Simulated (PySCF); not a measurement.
Removal energies of Fr(51+) from EOM-IP-GCCSD

Reference: closed-shell Fr(51+), [Kr]; one electron is removed. Calculated with PySCF 2.14, two-component X2C-1e with screened spin-orbit coupling, an uncontracted even-tempered set (18 s from 3.3 bohr⁻², ratio 2.6; 16 p from 4.3 bohr⁻², ratio 2.6; 11 d from 4.3 bohr⁻², ratio 2.6; 5 f from 4.4 bohr⁻², ratio 2.8); frozen [Ar] 3d10; the 114 highest virtual spinors dropped; of the others 74 kept and the rest restored at second order. No Breit or QED terms. Binding energies in eV.

| level | Koopmans | second order | EOM-CCSD |
| --- | --- | --- | --- |
| 4p1/2 | 3275.0 | 3275.0 | 3275.0 |
| 4p3/2 | 3048.7 | 3049.8 | 3049.9 |

For comparison, the ionisation energy of Fr(51+) is 3049 ± 4 eV (theoretical estimate listed by NIST; NIST Atomic Spectra Database, ionization energies).
